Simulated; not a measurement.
Input for Al(H)2(OH)(OH2) (AlH5O2), SMILES O.[OH][AlH2] (of its parts, which are bonded in the computed structure), neutral, multiplicity 1, r2SCAN-D4/def2-TZVP.

Input:
```yaml
crystal:
  periodic: [false, false, false]
  atoms:
    - {symbol: Al, position_ang: [0.52045680, -0.32854518, -0.05984955]}
    - {symbol: H, position_ang: [0.92674495, -1.17986170, 1.16820538]}
    - {symbol: H, position_ang: [1.62157759, 0.51776890, -0.76605206]}
    - {symbol: O, position_ang: [-0.76452882, -0.86548876, -0.94256946]}
    - {symbol: H, position_ang: [-1.45431543, -1.22308201, -1.48132460]}
    - {symbol: O, position_ang: [-0.16798291, 1.22430551, 0.87187079]}
    - {symbol: H, position_ang: [-0.96065407, 1.46277600, 1.36449007]}
    - {symbol: H, position_ang: [0.56080254, 1.82295225, 1.05831456]}
basis:
  gaussian:
    orbitals: def2-TZVP
hamiltonian:
  xc: r2scan
  dispersion: d4
relax: {f_tol: 0.002, max_steps: 200}
```

It prints:

```
WARN dft: RAYON_NUM_THREADS=1 ignored (pool sized by the plan → 1); use --threads N
Functional definition: r2SCAN
integrals: 0.04 GiB planned
781 factors; their error is unknown
mean field: 0.35 GiB planned
mean field evaluation 1: about -10762.9978 eV, gradient 8.1e1 eV
mean field evaluation 2: about -10724.4964 eV, gradient 1.5e2 eV
mean field evaluation 4: about -10772.9472 eV, gradient 1.4e1 eV
mean field evaluation 8: about -10773.2187 eV, gradient 2.9e-1 eV
mean field evaluation 16: about -10773.2187 eV, gradient 8.0e-6 eV
mean field -10773.21874427 eV, -395.9084865018 hartree, gradient 8.0e-6 eV, S^2 0.000000; 0 other end points of the search recorded, 0 dependent functions left out
the calculation of the forces begins
reference -10773.21875740 eV, -395.9084869845 hartree; 17, 17 occupied and 112, 112 virtual orbitals, 781 factors
relax step   1: F+E_penalty+E_count = -10773.24252092 eV  Δ(F+E_penalty+E_count) = +0.000e0 eV  max|allowed force component| = 8.628e-1 eV/Å  Δτ_max = 0.0000 Å  (26 SCF iters, accepted)
these checks for a lower state are left out or cut short: starts, cluster_reference, orbital_swaps, neighbouring_geometries, increment
integrals: 0.04 GiB planned
781 factors; their error is unknown
mean field: 0.35 GiB planned
mean field -10773.29189653 eV, -395.9111747978 hartree, gradient 1.1e-5 eV, S^2 0.000000; 0 other end points of the search recorded, 0 dependent functions left out
the calculation of the forces begins
reference -10773.29190972 eV, -395.9111752828 hartree; 17, 17 occupied and 112, 112 virtual orbitals, 781 factors
[...]
781 factors; their error is unknown
mean field: 0.35 GiB planned
mean field -10773.60694081 eV, -395.9227524617 hartree, gradient 1.8e-5 eV, S^2 0.000000; 0 other end points of the search recorded, 0 dependent functions left out
the calculation of the forces begins
reference -10773.60695324 eV, -395.9227529185 hartree; 17, 17 occupied and 112, 112 virtual orbitals, 781 factors
relax step  15: F+E_penalty+E_count = -10773.63074879 eV  Δ(F+E_penalty+E_count) = -1.111e-2 eV  max|allowed force component| = 4.254e-1 eV/Å  Δτ_max = 0.0974 Å  (29 SCF iters, accepted)
these checks for a lower state are left out or cut short: starts, cluster_reference, orbital_swaps, neighbouring_geometries, increment
integrals: 0.04 GiB planned
781 factors; their error is unknown
mean field: 0.35 GiB planned
mean field -10773.61252832 eV, -395.9229577989 hartree, gradient 1.7e-5 eV, S^2 0.000000; 0 other end points of the search recorded, 0 dependent functions left out
the calculation of the forces begins
reference -10773.61254074 eV, -395.9229582552 hartree; 17, 17 occupied and 112, 112 virtual orbitals, 781 factors
relax step  16: F+E_penalty+E_count = -10773.63634085 eV  Δ(F+E_penalty+E_count) = -5.592e-3 eV  max|allowed force component| = 5.093e-1 eV/Å  Δτ_max = 0.1026 Å  (29 SCF iters, accepted)
these checks for a lower state are left out or cut short: starts, cluster_reference, orbital_swaps, neighbouring_geometries, increment
integrals: 0.04 GiB planned
781 factors; their error is unknown
mean field: 0.35 GiB planned
mean field evaluation 128: about -10773.5866 eV, gradient 3.4e-1 eV
mean field -10773.58670249 eV, -395.9220087172 hartree, gradient 2.0e-5 eV, S^2 0.000000; 0 other end points of the search recorded, 0 dependent functions left out
the calculation of the forces begins
reference -10773.58671481 eV, -395.9220091698 hartree; 17, 17 occupied and 112, 112 virtual orbitals, 781 factors
relax step  17: F+E_penalty+E_count = -10773.61045129 eV  Δ(F+E_penalty+E_count) = +2.589e-2 eV  max|allowed force component| = 6.315e-1 eV/Å  Δτ_max = 0.0638 Å  (29 SCF iters, rejected (line search))
these checks for a lower state are left out or cut short: starts, cluster_reference, orbital_swaps, neighbouring_geometries, increment
integrals: 0.04 GiB planned
781 factors; their error is unknown
mean field: 0.35 GiB planned
mean field -10773.61923960 eV, -395.9232044339 hartree, gradient 1.4e-5 eV, S^2 0.000000; 0 other end points of the search recorded, 0 dependent functions left out
the calculation of the forces begins
reference -10773.61925198 eV, -395.9232048890 hartree; 17, 17 occupied and 112, 112 virtual orbitals, 781 factors
relax step  18: F+E_penalty+E_count = -10773.64303202 eV  Δ(F+E_penalty+E_count) = -6.691e-3 eV  max|allowed force component| = 7.015e-2 eV/Å  Δτ_max = 0.0284 Å  (31 SCF iters, accepted)
these checks for a lower state are left out or cut short: starts, cluster_reference, orbital_swaps, neighbouring_geometries, increment
integrals: 0.04 GiB planned
781 factors; their error is unknown
mean field: 0.35 GiB planned
mean field -10773.62031901 eV, -395.9232441015 hartree, gradient 1.4e-5 eV, S^2 0.000000; 0 other end points of the search recorded, 0 dependent functions left out
the calculation of the forces begins
reference -10773.62033139 eV, -395.9232445563 hartree; 17, 17 occupied and 112, 112 virtual orbitals, 781 factors
relax step  19: F+E_penalty+E_count = -10773.64413152 eV  Δ(F+E_penalty+E_count) = -1.099e-3 eV  max|allowed force component| = 5.293e-2 eV/Å  Δτ_max = 0.0275 Å  (28 SCF iters, accepted)
these checks for a lower state are left out or cut short: starts, cluster_reference, orbital_swaps, neighbouring_geometries, increment
integrals: 0.04 GiB planned
781 factors; their error is unknown
mean field: 0.35 GiB planned
mean field -10773.62087068 eV, -395.9232643751 hartree, gradient 1.4e-5 eV, S^2 0.000000; 0 other end points of the search recorded, 0 dependent functions left out
the calculation of the forces begins
reference -10773.62088306 eV, -395.9232648300 hartree; 17, 17 occupied and 112, 112 virtual orbitals, 781 factors
relax step  20: F+E_penalty+E_count = -10773.64468390 eV  Δ(F+E_penalty+E_count) = -5.524e-4 eV  max|allowed force component| = 5.042e-2 eV/Å  Δτ_max = 0.0197 Å  (30 SCF iters, accepted)
these checks for a lower state are left out or cut short: starts, cluster_reference, orbital_swaps, neighbouring_geometries, increment
integrals: 0.04 GiB planned
781 factors; their error is unknown
mean field: 0.35 GiB planned
mean field evaluation 160: about -10773.6210 eV, gradient 1.4e-5 eV
mean field -10773.62101201 eV, -395.9232695686 hartree, gradient 1.4e-5 eV, S^2 0.000000; 0 other end points of the search recorded, 0 dependent functions left out
the calculation of the forces begins
reference -10773.62102439 eV, -395.9232700236 hartree; 17, 17 occupied and 112, 112 virtual orbitals, 781 factors
relax step  21: F+E_penalty+E_count = -10773.64482634 eV  Δ(F+E_penalty+E_count) = -1.424e-4 eV  max|allowed force component| = 2.322e-2 eV/Å  Δτ_max = 0.0103 Å  (30 SCF iters, accepted)
these checks for a lower state are left out or cut short: starts, cluster_reference, orbital_swaps, neighbouring_geometries, increment
integrals: 0.04 GiB planned
781 factors; their error is unknown
mean field: 0.35 GiB planned
mean field -10773.62081098 eV, -395.9232621810 hartree, gradient 1.4e-5 eV, S^2 0.000000; 0 other end points of the search recorded, 0 dependent functions left out
the calculation of the forces begins
reference -10773.62082338 eV, -395.9232626366 hartree; 17, 17 occupied and 112, 112 virtual orbitals, 781 factors
relax step  22: F+E_penalty+E_count = -10773.64462824 eV  Δ(F+E_penalty+E_count) = +1.981e-4 eV  max|allowed force component| = 9.717e-2 eV/Å  Δτ_max = 0.0163 Å  (30 SCF iters, rejected (line search))
these checks for a lower state are left out or cut short: starts, cluster_reference, orbital_swaps, neighbouring_geometries, increment
integrals: 0.04 GiB planned
781 factors; their error is unknown
mean field: 0.35 GiB planned
mean field -10773.62114418 eV, -395.9232744261 hartree, gradient 1.4e-5 eV, S^2 0.000000; 0 other end points of the search recorded, 0 dependent functions left out
the calculation of the forces begins
reference -10773.62115657 eV, -395.9232748813 hartree; 17, 17 occupied and 112, 112 virtual orbitals, 781 factors
relax step  23: F+E_penalty+E_count = -10773.64495914 eV  Δ(F+E_penalty+E_count) = -1.328e-4 eV  max|allowed force component| = 6.899e-3 eV/Å  Δτ_max = 0.0079 Å  (31 SCF iters, accepted)
these checks for a lower state are left out or cut short: starts, cluster_reference, orbital_swaps, neighbouring_geometries, increment
integrals: 0.04 GiB planned
781 factors; their error is unknown
mean field: 0.35 GiB planned
mean field -10773.62117834 eV, -395.9232756812 hartree, gradient 1.4e-5 eV, S^2 0.000000; 0 other end points of the search recorded, 0 dependent functions left out
the calculation of the forces begins
reference -10773.62119073 eV, -395.9232761367 hartree; 17, 17 occupied and 112, 112 virtual orbitals, 781 factors
relax step  24: F+E_penalty+E_count = -10773.64499355 eV  Δ(F+E_penalty+E_count) = -3.440e-5 eV  max|allowed force component| = 8.589e-3 eV/Å  Δτ_max = 0.0074 Å  (31 SCF iters, accepted)
these checks for a lower state are left out or cut short: starts, cluster_reference, orbital_swaps, neighbouring_geometries, increment
integrals: 0.04 GiB planned
781 factors; their error is unknown
mean field: 0.35 GiB planned
mean field -10773.62118059 eV, -395.9232757641 hartree, gradient 1.4e-5 eV, S^2 0.000000; 0 other end points of the search recorded, 0 dependent functions left out
the calculation of the forces begins
reference -10773.62119299 eV, -395.9232762196 hartree; 17, 17 occupied and 112, 112 virtual orbitals, 781 factors
relax step  25: F+E_penalty+E_count = -10773.64499586 eV  Δ(F+E_penalty+E_count) = -2.315e-6 eV  max|allowed force component| = 5.111e-3 eV/Å  Δτ_max = 0.0019 Å  (31 SCF iters, accepted)
these checks for a lower state are left out or cut short: starts, cluster_reference, orbital_swaps, neighbouring_geometries, increment
integrals: 0.04 GiB planned
781 factors; their error is unknown
mean field: 0.35 GiB planned
mean field evaluation 192: about -10773.6212 eV, gradient 7.8e-5 eV
mean field -10773.62117956 eV, -395.9232757259 hartree, gradient 1.4e-5 eV, S^2 0.000000; 0 other end points of the search recorded, 0 dependent functions left out
the calculation of the forces begins
reference -10773.62119195 eV, -395.9232761814 hartree; 17, 17 occupied and 112, 112 virtual orbitals, 781 factors
relax step  26: F+E_penalty+E_count = -10773.64499542 eV  Δ(F+E_penalty+E_count) = +4.394e-7 eV  max|allowed force component| = 4.049e-3 eV/Å  Δτ_max = 0.0011 Å  (31 SCF iters, rejected (line search))
these checks for a lower state are left out or cut short: starts, cluster_reference, orbital_swaps, neighbouring_geometries, increment
integrals: 0.04 GiB planned
781 factors; their error is unknown
mean field: 0.35 GiB planned
mean field -10773.62118174 eV, -395.9232758063 hartree, gradient 1.4e-5 eV, S^2 0.000000; 0 other end points of the search recorded, 0 dependent functions left out
the calculation of the forces begins
reference -10773.62119414 eV, -395.9232762618 hartree; 17, 17 occupied and 112, 112 virtual orbitals, 781 factors
relax step  27: F+E_penalty+E_count = -10773.64499728 eV  Δ(F+E_penalty+E_count) = -1.418e-6 eV  max|allowed force component| = 4.695e-4 eV/Å  Δτ_max = 0.0005 Å  (31 SCF iters, accepted)
integrals: 0.04 GiB planned
781 factors; their error is unknown
mean field: 0.35 GiB planned
mean field evaluation 224: about -10773.6212 eV, gradient 8.7e-6 eV
mean field -10773.62118174 eV, -395.9232758063 hartree, gradient 1.4e-5 eV, S^2 0.000000; 1 other end points of the search recorded, 0 dependent functions left out
the calculation of the forces begins
reference -10773.62119414 eV, -395.9232762618 hartree; 17, 17 occupied and 112, 112 virtual orbitals, 781 factors
Total energy: -10773.64500967 eV, -395.9241514666 hartree
Atom 0 at     0.652591    -0.276736    -0.059946 Å, force    -0.000017     0.000469     0.000296 eV/Å
Atom 1 at     1.225114    -0.975743     1.254573 Å, force     0.000227    -0.000253    -0.000106 eV/Å
Atom 2 at     1.622562     0.111070    -1.258016 Å, force    -0.000149    -0.000307    -0.000057 eV/Å
Atom 3 at    -1.012752    -0.597010    -0.459969 Å, force    -0.000336    -0.000302    -0.000132 eV/Å
Atom 4 at    -1.299614    -0.940631    -1.305786 Å, force     0.000160    -0.000168    -0.000318 eV/Å
Atom 5 at    -0.018042     1.413315     0.762407 Å, force    -0.000122     0.000462     0.000386 eV/Å
Atom 6 at    -0.958353     1.246243     0.555882 Å, force     0.000205     0.000071     0.000010 eV/Å
Atom 7 at     0.070595     1.450316     1.723940 Å, force     0.000033     0.000026    -0.000079 eV/Å
Dipole moment:    -0.404604     0.415147     0.266311 e Å
```

The run converged.
